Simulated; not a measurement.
Reactions of C₂H₈AlNSi, SMILES `N=[CH][AlH][CH2][SiH3]`.

Gas-phase electronic energies from the program, PBE0-D4/def2-TZVP geometries. CBS: MP2 limit from def2 TZ/QZ plus the TZ coupled-cluster correction, frozen cores. This one scheme is used for every species. Functionals use def2-TZVPP. For Ge, Se outer-core shells are correlated without core-valence functions, which leaves a few kJ/mol of doubt a bond. Scalar relativity is left out up to krypton. Each species was taken in one conformer, which may not be the lowest.

```
                                                                                          reaction  MP2/CBS(def2) (kcal/mol)  PBE-D4 (kcal/mol)  ωB97M-V (kcal/mol)  CCSD(T)/CBS(def2) (kcal/mol)
                             `N=[CH][AlH][CH2][SiH3]` + `CSCS` → `CSCS[SiH3]` + `[CH3][AlH][CH]=N`                     -12.7              -11.9               -11.6                         -11.6
                         `N=[CH][AlH][CH2][SiH3]` + `CC(C)S` → `CC(C)S[SiH3]` + `[CH3][AlH][CH]=N`                     -11.7              -11.0               -10.6                         -10.8
                                 `N=[CH][AlH][CH2][SiH3]` + H₂Se → `[SiH3]C[SeH]` + `N=[CH][AlH2]`                      15.5               16.5                16.4                          15.7
                                 `N=[CH][AlH][CH2][SiH3]` + `C=N` → `C=NC=N` + `[AlH2][CH2][SiH3]`                       0.1               -1.5                 0.2                           0.7
                               `N=[CH][AlH][CH2][SiH3]` + `FCF` → `N=CC(F)F` + `[AlH2][CH2][SiH3]`                       2.2                1.6                 0.8                           1.7
`N=[CH][AlH][CH2][SiH3]` + `[OH][GeH2][O][SiH3]` → `[SiH3][O][GeH2][O][SiH3]` + `[CH3][AlH][CH]=N`                     -21.7              -17.8               -21.2                         -21.6
                                    `N=[CH][AlH][CH2][SiH3]` + `BO` → `BOC[SiH3]` + `N=[CH][AlH2]`                      32.7               29.7                29.8                          30.4
                 `N=[CH][AlH][CH2][SiH3]` + `C=C[SiH2]O` → `C=C[SiH2]O[SiH3]` + `[CH3][AlH][CH]=N`                     -23.0              -19.0               -22.5                         -22.9
                 `N=[CH][AlH][CH2][SiH3]` + `C[SiH](N)S` → `C[SiH](S)N[SiH3]` + `[CH3][AlH][CH]=N`                     -11.6               -9.4               -11.3                         -11.3
                             `N=[CH][AlH][CH2][SiH3]` + `CCSS` → `CCSS[SiH3]` + `[CH3][AlH][CH]=N`                     -12.7              -11.6               -11.2                         -11.6
```

Largest T1 diagnostic: 0.014, for `BOC[SiH3]`.

Wall times of runs on species here (3 to 15 atoms): PBE-D4/def2-TZVPP single point (24 runs), 0.5 to 12 s each on 2 to 8 threads, plus one NVIDIA H100 GPU for 2 of the runs; PBE0-D4/def2-TZVPP single point (24 runs), 0.45 to 12 s each on 2 to 8 threads, plus one NVIDIA H100 GPU for 2 of the runs; B97M-V/def2-TZVPP single point (19 runs), 1.3 to 25 s each on 2 to 8 threads; PBE0-D4/def2-TZVP relaxation (24 runs), 2.4 s to 1.7 min each on 2 to 8 threads, plus one NVIDIA H100 GPU for 2 of the runs; CCSD(T)/def2-TZVPP single point (24 runs), 1.4 s to 7.7 min each on 2 to 8 threads, plus one NVIDIA H100 GPU for 2 of the runs; PBE0-D4/def2-TZVP vibrational analysis (19 runs), 4.5 s to 9.5 min each on 2 to 8 threads. They ran on various AMD EPYC, Arm Neoverse and Intel Xeon processors (where recorded). Some hosts and some GPUs were shared with other jobs. The program was a development build.
